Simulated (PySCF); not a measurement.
NMR data simulated for an unnamed compound:

1H NMR (600 MHz, computed): δ 6.49 (m, 1H), 6.00 (m, 1H), 4.36 (m, 1H), 4.28 (m, 1H), 4.10 (m, 1H), 3.72 (m, 1H), 3.65 (m, 1H), 1.45 (br s, 1H).

13C{1H} NMR (computed): δ 137.3 (CH), 136.6 (CH), 74.8 (CH2), 70.0 (CH2), 65.3 (CH).

Non-relativistic Hamiltonian, a single conformation, no solvent model. Coordinates at the GFN2-xTB level; shieldings: GIAO PBE0/pcSseg-1; PySCF.

Shifts are taken against calculated references (same method and geometry level): 1H (σ = 31.72 ppm), 13C (σ = 186.93 ppm) vs TMS.

Question: Which of these does the molecule contain: an OH group, a carboxylic acid, a non-aromatic C=C double bond, a methoxy group, a (CH3)2CH unit?

Answer: 
- An OH group: yes (δH 1.45 (br s)).
- A carboxylic acid: no.
- A non-aromatic C=C double bond: yes.
- A methoxy group: no.
- A (CH3)2CH unit: no.

The data belong to `O[C@H]1C=CCOC1`, C5H8O2; they needn't prove each group on their own.

Carbon signals by region: 2 in the sp2 and nitrile region (100–160 ppm), 3 at 50–100 ppm.

The OH or NH signal is concentration- and solvent-dependent in practice; the value given is the gas-phase one. Shifts are as computed. Against solution values, carbons near 30 ppm lie about +3 ppm off and those near 130 ppm about +5 ppm. Of 1211 compounds with measured shifts, 218 miss one by over three times the rms of a fit or turn the order of signals round; such compounds aren't used in these exercises. Multiplicities follow the n + 1 count of equivalent neighbours, as no J values were calculated; m marks all less simple cases, F and P coupling included.

The PBE0/pcSseg-1 NMR shielding run behind this (15 atoms in its input) needed 31 s of wall time on one thread (processor not recorded).
